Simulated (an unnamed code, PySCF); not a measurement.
Gas-phase reaction (SMILES): FC(F)=CCl + 5 [H][H] (H2) → 2 C (CH4) + Cl (HCl) + 2 F (HF); energy of full hydrogenation.

Structures are relaxed separately at B3LYP-D3(BJ)/def2-TZVP in the unnamed code. Correlated levels leave the core frozen unless marked. Spin-orbit coupling is left out. No relativistic terms. Basis-set limits of correlation are two-point, X^-3; Hartree-Fock from the larger set. Thermal terms are rigid-rotor harmonic-oscillator values from B3LYP-D3(BJ) frequencies (PySCF) at 298.15 K and 1 atm. 1 Eh = 627.5095 kcal/mol.

| species | E, CCSD(T)/CBS(cc-pV(T+d)Z,cc-pV(Q+d)Z) (unnamed code) (Eh) | E, PBE0-D4/def2-TZVPD (unnamed code + dftd4) (Eh) | H - E (Eh) | G - E (Eh) |
|---|---|---|---|---|
| FC(F)=CCl | -736.00647 | -736.36848 | 0.03352 | -0.00086 |
| [H][H] (H2) | -1.17450 | -1.16831 | 0.01336 | -0.00144 |
| C (CH4) | -40.45816 | -40.47492 | 0.04840 | 0.02728 |
| Cl (HCl) | -460.37849 | -460.66608 | 0.01000 | -0.01120 |
| F (HF) | -100.39146 | -100.39487 | 0.01259 | -0.00713 |

**Question.** Work out ΔE and ΔH, ΔG, ΔS and the equilibrium constant at 298.15 K at the first level, then ΔH at the second.

**Answer.** 
1. ΔE = [2×(-40.45816) + (-460.37849) + 2×(-100.39146)] - [(-736.00647) + 5×(-1.17450)] = -0.19876 Eh = -124.7 kcal/mol at CCSD(T)/CBS(cc-pV(T+d)Z,cc-pV(Q+d)Z).
2. The terms H - E add up to 0.03166 Eh, so ΔH = (-0.19876 + (0.03166))×627.5095 = -104.9 kcal/mol.
3. The terms G - E add up to 0.03716 Eh, so ΔG = -101.4 kcal/mol, and ΔS = (0.03166 - (0.03716))×627509.5/298.15 = -11.6 cal/(mol K).
4. log10 K = -ΔG/(RT ln 10) = 74.3, with RT ln 10 = 1.3642 kcal/mol.
5. At PBE0-D4/def2-TZVPD the same steps give ΔE = -122.8 and ΔH = -102.9 kcal/mol, a shift of +2.0 from the first level.
